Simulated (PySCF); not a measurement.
**Working out the ionisation energy of Po**

Po [Xe] 4f14 5d10 6s2 6p4 (3P) → Po+ [Xe] 4f14 5d10 6s2 6p3 (4S). Calculation: PySCF 2.14, in aug-cc-pVDZ-PP with ECP60MDF (5s4p3d, 32 functions); a scalar-relativistic core potential. Frozen: 5s2 5p6 5d10. Energies in hartree (1 hartree = 27.21139 eV):

```
             part   Po (lower)  Po+ (upper)
              UHF  -236.720110  -236.454173
MP2 opposite-spin    -0.039793    -0.026988
    MP2 same-spin    -0.014044    -0.010936
```

**Question.** What does Hartree-Fock give?

**Answer.** (-236.454173) − (-236.720110) = 0.265937 hartree = 7.237 eV.

**Question.** What do MP2 and SCS-MP2 (6/5 opposite-spin, 1/3 same-spin) give?

**Answer.** The opposite-spin parts differ by 0.348 eV and the same-spin parts by 0.085 eV. MP2: 7.237 + (0.348) + (0.085) = 7.670 eV. SCS-MP2: 7.237 + 1.2 × (0.348) + (0.085)/3 = 7.683 eV.

Reference: 8.418 eV (measured; NIST Atomic Spectra Database, ionization energies), between the lowest levels; spin-orbit coupling is absent from the calculation.

A double-zeta basis recovers only part of the correlation energy.

What remains against the reference includes basis incompleteness, the frozen core and correlation beyond second order.
